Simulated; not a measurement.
```yaml
crystal:
  periodic: [false, false, false]
  atoms:
    - {symbol: C, position_ang: [-1.322226, -2.562368, -1.611994]}
    - {symbol: O, position_ang: [-0.886359, -1.277830, -1.322904]}
    - {symbol: Hf, position_ang: [0.244180, 0.133351, -0.700202]}
    - {symbol: Cl, position_ang: [0.939336, 1.400887, -2.619482]}
    - {symbol: N, position_ang: [-1.077818, 1.354883, 0.245337]}
    - {symbol: C, position_ang: [-2.463239, 1.077263, 0.528450]}
    - {symbol: C, position_ang: [-0.651152, 2.611615, 0.806880]}
    - {symbol: C, position_ang: [1.244541, -1.376168, 1.050109]}
    - {symbol: C, position_ang: [1.494597, -0.051601, 1.472527]}
    - {symbol: C, position_ang: [2.397607, 0.530231, 0.558163]}
    - {symbol: C, position_ang: [2.720231, -0.441656, -0.418311]}
    - {symbol: C, position_ang: [2.015360, -1.618508, -0.110230]}
    - {symbol: H, position_ang: [-2.359210, -2.695262, -1.284997]}
    - {symbol: H, position_ang: [-0.704450, -3.314115, -1.105472]}
    - {symbol: H, position_ang: [-1.277284, -2.748865, -2.689998]}
    - {symbol: H, position_ang: [-3.117068, 1.864640, 0.126175]}
    - {symbol: H, position_ang: [-2.655471, 1.018201, 1.611127]}
    - {symbol: H, position_ang: [-2.766993, 0.130170, 0.079011]}
    - {symbol: H, position_ang: [-1.243077, 3.447639, 0.408281]}
    - {symbol: H, position_ang: [0.394963, 2.822125, 0.562519]}
    - {symbol: H, position_ang: [-0.749338, 2.630308, 1.903905]}
    - {symbol: H, position_ang: [0.582690, -2.081198, 1.532495]}
    - {symbol: H, position_ang: [1.056613, 0.433594, 2.332003]}
    - {symbol: H, position_ang: [2.780718, 1.540073, 0.592471]}
    - {symbol: H, position_ang: [3.370427, -0.290415, -1.266614]}
    - {symbol: H, position_ang: [2.032422, -2.536975, -0.679260]}
basis:
  gaussian: {orbitals: def2-mTZVP, nuclear_model: gaussian}
hamiltonian: {xc: {name: HF}}
correlation: {active_space: {window: {electrons: 6, orbitals: 2}}}
```

```sh
$ dft run in.yaml --threads 11 --pin off --events-out ev --progress --plain --max-ram 174080MiB --backend cuda --devices 0, --max-vram 75GiB
```

Output, abridged:

```
Functional definition: HF
  name "HF"
  cite "Fock, Z. Phys. 61, 126 (1930) doi:10.1007/BF01340294"
  parent pbe
  exchange = exact_x
  correlation = 0
2866 factors; integrals over basis functions are off by at most 1.1e-3 eV
mean field evaluation 1: about -25776.9864 eV, gradient 6.4e1 eV
mean field evaluation 2: about -25777.4829 eV, gradient 6.4e1 eV
mean field evaluation 4: about -25787.2321 eV, gradient 8.1e0 eV
mean field evaluation 8: about -25787.4111 eV, gradient 4.9e-1 eV
mean field -25787.41191736 eV, -947.6699086272 hartree, gradient 1.9e-6 eV, S^2 0.000000; 0 other end points of the search recorded, 0 dependent functions left out
reference -25787.41191736 eV, -947.6699086272 hartree; 53, 53 occupied and 242, 242 virtual orbitals, 2866 factors
Error: 6 electrons in 2 orbitals form no window around the highest filled level of the reference
```

Q: What is wrong with this run?

A: The active space doesn't fit the electrons. The run stopped with an error.

The run that failed lasted 4.3 s of wall time on one NVIDIA H100 GPU, with 11 threads of AMD EPYC 7R13. The host was shared with other jobs. The program was a development build.
